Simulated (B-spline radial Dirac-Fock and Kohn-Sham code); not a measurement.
**Core and valence levels of At⁷⁺**

System: At⁷⁺, [Xe] 4f14 5d10, inside a Watson sphere of charge -7 and radius 3 Å (a model of the Madelung potential; inside it an electron's potential energy is raised by 33.6 eV); nuclear rms radius 5.5391 fm (A = 210).

Level of theory: Dirac-Fock energy differences between relaxed states, corrected for Breit and QED terms; a radial atomic solver. No correlation. Energies are counted from the vacuum level.

All terms are in eV, carry their sign (relaxation lowers the binding energy) and add up to the binding energy; ⟨r⟩ is the mean radius of the orbital in the initial state.

```csv
subshell,−ε (Koopmans),relaxation,Gaunt,retardation,self-energy,vacuum polarisation,binding energy,⟨r⟩ (bohr)
K (1s),96438.4,-94.76,-403.26,38.25,-249.54,55.88,95784.9,0.015
L1 (2s),17682.0,-55.69,-46.94,3.51,-38.75,8.26,17552.3,0.064
L2 (2p1/2),16975.9,-60.94,-79.96,8.10,-2.04,0.70,16841.7,0.052
L3 (2p3/2),14372.1,-56.24,-52.56,11.96,-3.37,-0.26,14271.7,0.061
M1 (3s),4429.2,-30.03,-8.88,0.62,-9.07,1.90,4383.7,0.165
M2 (3p1/2),4111.2,-31.40,-15.39,1.31,-0.70,0.18,4065.2,0.156
M3 (3p3/2),3517.2,-28.81,-9.69,2.34,-0.88,-0.08,3480.1,0.173
M4 (3d3/2),3005.3,-32.17,-6.80,0.64,0.60,-0.09,2967.5,0.150
M5 (3d5/2),2881.5,-31.28,-4.69,0.70,0.27,-0.08,2846.4,0.155
N1 (4s),1124.4,-11.69,-1.90,0.13,-2.33,0.49,1109.1,0.363
N2 (4p1/2),984.0,-11.72,-3.39,0.28,-0.14,0.04,969.1,0.363
N3 (4p3/2),833.7,-10.32,-1.92,0.53,-0.19,-0.02,821.8,0.397
N4 (4d3/2),606.0,-10.35,-0.99,0.08,0.16,-0.02,594.9,0.399
N5 (4d5/2),577.7,-9.92,-0.52,0.09,0.08,-0.02,567.5,0.409
N6 (4f5/2),279.3,-10.21,0.18,-0.08,0.12,-0.02,269.3,0.413
N7 (4f7/2),272.6,-9.98,0.39,-0.07,0.10,-0.02,263.0,0.419
O1 (5s),263.6,-2.47,-0.36,0.02,-0.51,0.11,260.4,0.797
O2 (5p1/2),211.4,-2.22,-0.61,0.04,-0.02,0.01,208.6,0.840
O3 (5p3/2),180.6,-1.76,-0.31,0.10,-0.03,-0.01,178.6,0.916
O4 (5d3/2),102.0,-1.29,-0.08,0.00,0.03,0.00,100.7,1.061
O5 (5d5/2),97.72,-1.16,-0.01,0.01,0.02,0.00,96.57,1.093
```

For the deepest level, K (1s), the Breit terms make up -0.381 % of the binding energy, QED -0.202 % and orbital relaxation -0.099 %.

Values without a named source are computed, but for edge energies of neutral atoms, which are taken from tables.
